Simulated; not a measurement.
System: SiH$_{2}$F, charge 0, doublet. SiH2F (SMILES [SiH2]F, doublet).
wB97X-D3(BJ)/def2-SVP geometry:
```xyz
4

F      0.9909    -0.4373    -0.0303
Si    -0.5023     0.2095     0.0999
H     -0.4459     1.6167    -0.4026
H     -1.4402    -0.6142    -0.7235
```
Charge 0, spin multiplicity 2.

Hartree-Fock and MP2 correlation energies in hartree. UHF or UKS for unpaired electrons; spin-orbit terms are left out. Correlated methods leave the cores frozen. No relativity.

```csv
basis,X,E(HF),"E(corr, MP2)"
cc-pV(T+d)Z,3,-389.60302,-0.35860
cc-pV(Q+d)Z,4,-389.61706,-0.39068
cc-pV(5+d)Z,5,-389.62003,withheld
```

Task: Fit E(corr) = E∞ + A/X³ to X = 3 and 4, predict X = 5, and compare with the run.

Result: A = (-0.35860 - (-0.39068))/(1/27 - 1/64) = 1.4982; E∞ = -0.39068 - A/64 = -0.41409; at X = 5, E∞ + A/125 = -0.40210. The run gave -0.40418, 2.08 mEh below the prediction. The same form on X = 4 and 5 gives E∞ = -0.41834, 4.25 mEh below the first estimate.
